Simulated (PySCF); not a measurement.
# Unknowns

No relativistic terms, gas phase, one computed conformer, fast rotation and ring inversion assumed for equivalent nuclei. Structure optimised with GFN2-xTB; spin–spin couplings from B3LYP/pcJ-1; GIAO PBE0/pcSseg-1 shieldings; PySCF.

Scale: TMS for ¹H, ¹³C (reference shieldings calculated alike). Multiplet labels drop J under 1 Hz and among equivalent protons, and merge close values. Unscaled 3J(H,H) run several per cent high. Splittings of carbon signals by F and P are missing where no couplings were computed. Where no couplings were computed, multiplicities follow the n + 1 count of equivalent neighbours, and m marks all less simple cases (inequivalent or close neighbours, rings, F or P nearby). One-bond C–F couplings are unscaled and too large by tens of Hz. Shifts are as computed. Against solution values, carbons near 30 ppm lie about +3 ppm off and those near 130 ppm about +5 ppm. Of 1211 compounds with measured shifts, 218 miss one by over three times the rms of a fit or turn the order of signals round; such compounds aren't used in these exercises.

Problem. C7H12OSi. ¹H NMR (300 MHz, computed): δ 6.85 (s, 1H), 5.05 (s, 3H), 2.52 (s, 1H), 2.23 (t, 2H), 1.53 (m, 2H), 1.07 (t, 3H). ¹³C{¹H} NMR (computed): δ 154.1, 115.1, 87.8, 86.1, 35.4, 27.4, 17.3. Give a structure.

Solution. `InChI=1S/C7H12OSi/c1-3-5-7(4-2)6-8-9/h2,6H,3,5H2,1,9H3/b7-6-`. Rings plus π bonds: 3 (no ring in the answer). 7 carbon signals for 7 carbons: no two carbons are equivalent. Carbon types of the structure: 2 × C, 2 × CH, 2 × CH2, 1 × CH3, leaving 3 H on heteroatoms. δC 154.1: alkene carbon bearing oxygen; an sp2 carbon further deshielded by the attached heteroatom. δC 115.1: β carbon of an enol-ether or enamine type C=C. δC 87.8: alkyne carbon; the triple bond shields along its axis, which puts it between sp3 and sp2 carbons. δC 86.1: terminal alkyne carbon; sp carbons lie upfield of alkene carbons because the cylindrical π system leaves one tensor component strongly shielded.

This is the structure that produced the data.

Problem. C8H6FN3. ¹H NMR (400 MHz, computed): δ 8.49 (d, 1H), 8.45 (m, 1H), 7.88 (s, 2H), 7.76 (m, 1H), 7.27 (m, 1H). ¹³C{¹H} NMR (computed): δ 173.5 (C), 145.3 (C), 140.3 (CH), 136.1 (CH), 120.2 (CH), 119.0 (CH), 111.8 (CH). What is it?

Solution. `c1c(F)cccc1-n1nccn1`. The formula gives 7 degrees of unsaturation (2 rings in the answer). 7 carbon signals for 8 carbons: some carbons are equivalent by symmetry or fast rotation. Carbon types of the structure: 2 × C, 6 × CH, which accounts for all hydrogens. δC 173.5: aromatic carbon bearing fluorine; σ withdrawal by the attached heteroatom moves it downfield of the ring CH carbons. δC 145.3: aromatic carbon bearing nitrogen; σ withdrawal by the attached heteroatom moves it downfield of the ring CH carbons. δC 140.3: aromatic CH next to a ring nitrogen; the adjacent pyridine-type nitrogen withdraws density from it. δC 136.1, 120.2, 119.0, 111.8: aromatic CH.

The shifts were computed for this structure.

Problem. C3F4O. ¹³C{¹H} NMR (computed): δ 175.7 (C, m), 156.9 (C, m), 128.0 (C, m). Identify the compound.

Solution. SMILES O=C(F)C(F)=C(F)F. Rings plus π bonds: 2 (no ring in the answer). 3 carbon signals for 3 carbons: no two carbons are equivalent. Carbon types of the structure: 3 × C. δC 175.7: β carbon of a C=C–C=O unit; conjugation with the carbonyl draws π density from the β position. δC 156.9: carbonyl carbon. δC 128.0: α carbon of a C=C–C=O unit; an sp2 carbon of a C=C bond.

The shifts were computed for this structure.

Wall time of the runs: PBE0/pcSseg-1 NMR shielding (3 runs, 8 to 21 atoms), 35 to 85 s each; B3LYP/pcJ-1 indirect spin-spin coupling (8 atoms), 85 s. They ran on one thread of Arm Neoverse N1 or Arm Neoverse V1 (where recorded). Each time covers all that its run computed. Some hosts were shared, so the times are rough.
